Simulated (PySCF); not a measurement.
# Peak assignment

Atom-mapped SMILES (the numbers label the heavy atoms): `[CH3:1][n:2]1[n:3][cH:4][c:5]([CH:6]2[CH2:7][CH2:8]2)[n:9]1`; H(Xn) means a hydrogen on atom n. Ha(C7), Ha(C8) are cis to C5 on the ring; Hb(C7), Hb(C8) are trans to C5 on the ring.

Calculated, not measured (PySCF 2.14.0 with density-fitted response routines): GFN2-xTB structure, GIAO PBE0/pcSseg-1 shieldings. No solvent model, rapidly exchanging positions averaged, one conformer, relativity neglected.

Chemical shifts δ = σref − σ; 13C and 1H vs TMS, all at this level.

Problem. Assign these signals to the numbered atoms. 13C{1H} NMR (computed): δ 158.1 (C), 136.2 (CH), 41.6 (CH3), 13.6 (CH2), 10.3 (CH).

Solution. 
158.1 → C5, substituted aromatic carbon next to a ring nitrogen
136.2 → C4, aromatic CH next to a ring nitrogen
41.6 → C1, methyl carbon bonded to N: the inductive effect lowers its shielding
13.6 → C7/C8, three-membered-ring carbon: carbons of three-membered rings are unusually shielded
10.3 → C6, three-membered-ring carbon

Problem. Assign these signals to the numbered atoms. 1H NMR (300 MHz, computed): δ 7.43 (s, 1H), 4.15 (s, 3H), 1.73 (m, 1H), 0.99 (m, 2H), 0.99 (m, 2H).

Solution. 
| δ (ppm) | atoms | environment | reason |
| --- | --- | --- | --- |
| 7.43 | H(C4) | hydrogen on an aromatic CH next to a ring nitrogen | ring-current deshielding |
| 4.15 | H(C1) | hydrogen on a methyl carbon bonded to N | its carbon carries N, hence the downfield position |
| 1.73 | H(C6) | hydrogen on a three-membered-ring carbon | – |
| 0.99 | Ha(C7)/Ha(C8) | hydrogen on a three-membered-ring carbon | cyclopropane-type protons are shielded by the ring |
| 0.99 | Hb(C7)/Hb(C8) | hydrogen on a three-membered-ring carbon | – |

Ha(C7)/Ha(C8) and Hb(C7)/Hb(C8) lie closer than the usual error of such a calculation, so a measured spectrum could show them in the other order.

Shifts are as computed. Against solution values, carbons near 30 ppm lie about +3 ppm off and those near 130 ppm about +5 ppm. Of 1211 compounds with measured shifts, 218 miss one by over three times the rms of a fit or turn the order of signals round; such compounds aren't used in these exercises. Multiplicities follow the n + 1 count of equivalent neighbours, as no J values were calculated; m marks all less simple cases, F and P coupling included.

Time and hardware: the PBE0/pcSseg-1 NMR shielding run behind this (18 atoms in its input) took 67 s (wall time) on one thread of Arm Neoverse N1, with a peak memory of 0.91 GiB. The host was shared, so the time is rough.
